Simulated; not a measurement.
Results of a calculation; reference values are marked as such.
Task: The table gives one normalised radial function P(r) = r R(r) (large component) of Db+ in [Rn] 5f14 6d1.75 7s2 6f0.25 (r in bohr). Level of theory: Dirac Kohn-Sham, Wu-Cohen GGA, spin-unpolarised, spherical densities, finite nucleus; open shells fill j = l - 1/2 first; Fermi nuclear charge, rms radius 5.96 fm (estimated from 0.836 A^(1/3) + 0.57 fm) (a radial shooting solver on a logarithmic mesh with Libxc functionals).

r,P
0.0006835,0.0194
0.001159,0.0296
0.001981,0.0460
0.003385,0.0728
0.005786,0.1154
0.009811,0.1727
0.01677,0.2183
0.02866,0.1575
0.04898,-0.1070
0.08305,-0.2934
0.142,0.1714
0.2426,0.2664
0.4147,-0.5842
0.7031,0.3566
1.202,1.0566
2.054,0.3535
3.51,0.0233
5.952,0.0002
10.17,0.0000
17.39,0.0000
29.72,0.0000

Which n and l does it have? It may be an empty orbital.

Result: n = 6, l = 1: the number of nodes gives n - l - 1 = 4, the rise at small r points to l (for j = l - 1/2 the large component starts outside the nucleus as r^gamma with gamma = sqrt(l^2 - (Z/c)^2) = 0.64 and the r^(l+1) term takes over further out; the orbital of l - 1 with the same j starts with the same power, but with a larger coefficient, and does not steepen), and the extent must fit the shell. The curve is that of 6p1/2; the two j differ most near the nucleus, where j = l - 1/2 has the larger amplitude, and in heavy atoms j = l - 1/2 is also the more compact. 6p1/2: eigenvalue -64.900 eV, 4 radial nodes at r = 0.0410, 0.124, 0.284, 0.622 bohr, <r> = 1.22 bohr, 90 % of the charge inside 1.75 bohr.

Cost: the run behind this took 0.75 s on one thread (processor not recorded).
